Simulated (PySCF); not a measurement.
Someone meant to run BHANDHLYP/def2-SVPD in PySCF on CH₃Be (SMILES [Be][CH3]), doublet, at a GFN2-xTB geometry (such geometries of metal compounds can be far from the true shape) (the spin is typed, not shown lowest).

PySCF was given this input:
```python
from pyscf import gto, scf, dft

mol = gto.M(
    atom='''
Be   -0.900692   -0.550275   -0.766053
C     0.300628    0.183668    0.255689
H     0.868734   -0.539233    0.844182
H    -0.117636    0.882149    0.982899
H     1.047902    0.756179   -0.297003
''',
    basis='def2-svpd',
    charge=0,
    spin=1,
    verbose=4,
)

mf = dft.UKS(mol)
mf.xc = '0.5*HF + 0.5*B88 + LYP'
mf.kernel()
```

It wrote (shortened):

```
[INPUT]  1 Be    -0.900692000000  -0.550275000000  -0.766053000000 AA   -1.702061202587  -1.039869043195  -1.447630366901 Bohr   0.0
[INPUT]  2 C      0.300628000000   0.183668000000   0.255689000000 AA    0.568104585376   0.347082217847   0.483182183064 Bohr   0.0
[INPUT]  3 H      0.868734000000  -0.539233000000   0.844182000000 AA    1.641669335098  -1.019002687328   1.595272779288 Bohr   0.0
[INPUT]  4 H     -0.117636000000   0.882149000000   0.982899000000 AA   -0.222299822389   1.667020011059   1.857409918109 Bohr   0.0
[INPUT]  5 H      1.047902000000   0.756179000000  -0.297003000000 AA    1.980247785384   1.428971211147  -0.561254328174 Bohr   0.0

nuclear repulsion = 19.5957174971648
number of shells = 26
number of NR pGTOs = 82
number of NR cGTOs = 56
basis = def2-svpd
ecp = {}

******** <class 'pyscf.dft.uks.UKS'> ********
method = UKS
initial guess = minao
damping factor = 0
level_shift factor = 0
DIIS = <class 'pyscf.scf.diis.CDIIS'>
diis_start_cycle = 1
diis_space = 8
diis_damp = 0
SCF conv_tol = 1e-09
SCF conv_tol_grad = None
SCF max_cycles = 50
direct_scf = True
direct_scf_tol = 1e-13
number electrons alpha = 7  beta = 6
XC library pyscf.dft.libxc version 7.1.2
    S. Lehtola, C. Steigemann, M. J. T. Oliveira, and M. A. L. Marques,  SoftwareX 7, 1–5 (2018)
XC functionals = 0.5*HF + 0.5*B88 + LYP
Traceback (most recent call last):
  File "input.py", line 19, in <module>
  File "<string>", line 2, in kernel
  File "site-packages/pyscf/scf/hf.py", line 2089, in scf
  File "site-packages/pyscf/dft/uks.py", line 184, in dump_flags
  File "site-packages/pyscf/dft/rks.py", line 367, in dump_flags
  File "site-packages/pyscf/dft/libxc.py", line 301, in xc_reference
  File "site-packages/pyscf/dft/libxc.py", line 1435, in _get_xc
  File "site-packages/pyscf/dft/libxc.py", line 1426, in _get_system_xc
  File "site-packages/pyscf/dft/libxc.py", line 1279, in __init__
  File "site-packages/pyscf/dft/libxc.py", line 686, in parse_xc
  File "site-packages/pyscf/dft/libxc.py", line 637, in parse_token
KeyError: "LibXCFunctional: name 'LYP' not found."
```

Why isn't this the intended calculation, and what should change?

The text has no comma between exchange and correlation. The program stops before any SCF cycle: `KeyError: "LibXCFunctional: name 'LYP' not found."`. Mend: '0.5*HF + 0.5*B88, LYP'.
```diff
 mf = dft.UKS(mol)
-mf.xc = '0.5*HF + 0.5*B88 + LYP'
+mf.xc = 'bhandhlyp'
 mf.kernel()
```
The mended run converges to -54.51353 Eh.
